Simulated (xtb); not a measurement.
BiI3 (SMILES [I][Bi]([I])[I]), singlet, geometry from GFN2-xTB (such geometries of metal compounds can be far from the true shape), atoms displaced at random by about 0.06 Å a coordinate; GFN2-xTB (xtb).

A correct input:

Input for xtb:
```
$ xtb mol.xyz --gfn 2 --chrg 0 --uhf 0 --ohess --json

# file mol.xyz
4

Bi    -0.08383129    -0.01114630     0.88413277
I      0.49362952    -2.31945771    -0.42822224
I      1.92753580     1.58945146    -0.54831527
I     -2.25136250     0.86141236    -0.54541865
```

It converges to -13.98862 Eh.

Edit:
```diff
-$ xtb mol.xyz --gfn 2 --chrg 0 --uhf 0 --ohess --json
+$ xtb mol.xyz --gfn 2 --chrg 0 --uhf 0 --ohess --solvent --json
```

Question: What does the program do after this edit?

Answer: An option is misspelt. The program ignores the option; the run is otherwise unchanged.

Edit:
```diff
-$ xtb mol.xyz --gfn 2 --chrg 0 --uhf 0 --ohess --json
+$ xtb mol.xyz --gfn 2 --chrg 0 --uhf 0 --ohess --alpb dmo --json
```

Question: What does the program do after this edit?

Answer: The solvent name is misspelt. The program stops before any SCF cycle: `-1- solv_model_loadInternalParam: solvent: 'dmo' is not parametrized`.

Edit:
```diff
-$ xtb mol.xyz --gfn 2 --chrg 0 --uhf 0 --ohess --json
+$ xtb mol.xyz --gfn 3 --chrg 0 --uhf 0 --ohess --json
```

Question: What does the program do after this edit?

Answer: --gfn 3 names no method. The program accepts it and gives the same energy as the correct input, -13.98862 Eh, so here the slip does no harm.
